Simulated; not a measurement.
# Ligand exchange: Sn(CH3)Br + C4H4ClN → Sn(CH3)Cl + C4H4BrN

Species: Sn(CH3)Br, singlet; C4H4ClN `Clc1ccc[nH]1`, singlet; Sn(CH3)Cl, singlet; C4H4BrN `Brc1ccc[nH]1`, singlet. The partners trade Br for Cl: Sn–Br and C–Cl bonds give way to Sn–Cl and C–Br.

Shapes, held fixed at every level: PBE0-D4/def2-TZVP. Programs: an electronic-structure code. The zero-point and thermal change to 298 K, harmonic and unscaled (PBE0-D4/def2-TZVP), is -0.7 kJ/mol.

(1) Estimate ΔH(298 K) of this reaction.

## Answers

(1) The highest level, CCSD(T)/def2-TZVPP, gives ΔH(298 K) = +5.3 kJ/mol; the levels span +5.3 to +17.5. The column of differences is taken from that level and isn't an error. No measured value is set beside it here. For atoms past krypton def2 sets carry core potentials with scalar relativity. Relativity is left out for Br. Outer-core shells of Br, Sn are correlated in most correlated rows, in sets that cover them unevenly. CCSD(T)/def2-TZVPP lies outside the range of all other levels here, so it shouldn't be taken on trust. Core time is wall time times threads, on shared x86 and Arm servers, and rough.

```json
{"level": "B3LYP-D4/def2-TZVPP", "kind": "global hybrid", "ΔH(298 K) (kJ/mol)": "+10.0", "less CCSD(T)/def2-TZVPP": "+4.7", "core time (sum over the molecules)": "48 s"}
{"level": "BHLYP-D4/def2-TZVPP", "kind": "global hybrid", "ΔH(298 K) (kJ/mol)": "+12.0", "less CCSD(T)/def2-TZVPP": "+6.7", "core time (sum over the molecules)": "32 s"}
{"level": "PBE0-D4/def2-TZVPP", "kind": "global hybrid", "ΔH(298 K) (kJ/mol)": "+12.6", "less CCSD(T)/def2-TZVPP": "+7.3", "core time (sum over the molecules)": "32 s"}
{"level": "wB97X-V/def2-TZVPP", "kind": "range-separated hybrid", "ΔH(298 K) (kJ/mol)": "+9.2", "less CCSD(T)/def2-TZVPP": "+3.9", "core time (sum over the molecules)": "69 s"}
{"level": "CCSD(T)/def2-SVP", "kind": "coupled cluster or CI", "ΔH(298 K) (kJ/mol)": "+16.8", "less CCSD(T)/def2-TZVPP": "+11.5", "core time (sum over the molecules)": "53 s"}
{"level": "CCSD/def2-SVP", "kind": "coupled cluster or CI", "ΔH(298 K) (kJ/mol)": "+17.5", "less CCSD(T)/def2-TZVPP": "+12.2", "core time (sum over the molecules)": "–"}
{"level": "CCSD(T)/def2-TZVPP", "kind": "coupled cluster or CI", "ΔH(298 K) (kJ/mol)": "+5.3", "less CCSD(T)/def2-TZVPP": "0.0", "core time (sum over the molecules)": "21 min"}
```

Wall-clock times with 6 to 10 atoms in the input: PBE0-D4/def2-TZVPP single point (4 runs), 1.1 to 3.8 s each; BHLYP-D4/def2-TZVPP single point (4 runs), 1.2 to 3.7 s each; B3LYP-D4/def2-TZVPP single point (4 runs), 1.8 to 5.5 s each; CCSD(T)/def2-SVP single point (4 runs), 1.1 to 6.5 s each; wB97X-V/def2-TZVPP single point (4 runs), 3.3 to 8 s each; CCSD(T)/def2-TZVPP single point (4 runs), 20 s to 3.1 min each; PBE0-D4/def2-TZVP vibrational analysis (4 runs), 33 s to 2.9 min each. They ran on 2 to 4 threads of Arm Neoverse V2 (where recorded). This isn't a like-for-like benchmark. Some hosts were shared, and the program was a development build.
